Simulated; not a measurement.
Starting geometry of a relaxation: CH6AlN (intended: SMILES [CH3][AlH][NH2]), positions of C1 and Al2 exchanged; pre-relaxed with PBE/def2-TZVP. The geometry shown is the pre-relaxed one.

```xyz
9

C      0.3306    -0.3904     0.6322
Al    -1.3160     0.4964    -0.2265
N      1.4259    -0.3920    -0.0706
H     -2.3994    -0.6985    -0.3386
H     -1.6797     1.7139     0.7732
H     -0.5241     0.8964    -1.6063
H      0.4598    -0.8803     1.6104
H      1.3839     0.0491    -0.9998
H      2.3189    -0.7947     0.2262
```
Charge 0, spin multiplicity 1.

Question: Does this structure survive relaxation with frozen-core MP2/def2-TZVP, restricted, and what comes out?

Answer: After 7 energy evaluations the energy has fallen by 0.50 kcal/mol and it keeps the bonding that the shown geometry already has, which is not the intended one. The end point (Cs): minimum.

Final geometry:
```xyz
9

C      0.3456    -0.4054     0.6561
Al    -1.3291     0.4965    -0.2180
N      1.4140    -0.3885    -0.0713
H     -2.4054    -0.6736    -0.3712
H     -1.6901     1.7258     0.7357
H     -0.4951     0.8685    -1.5641
H      0.5108    -0.8976     1.6167
H      1.3409     0.0558    -0.9873
H      2.3082    -0.7814     0.2035
```

Another start of this set ends 70.9 kcal/mol lower at this level (the intended structure, SMILES [CH3][AlH][NH2]; Cs). Bonds are judged by distance (1.2 times the sum of covalent radii, 1.32 for bridging hydrogen, 1.5 where pieces are held stiffly; atoms across a flat four-ring of two O, N, S or halogen bridges, and doubly bridged s-block atoms, are not joined).
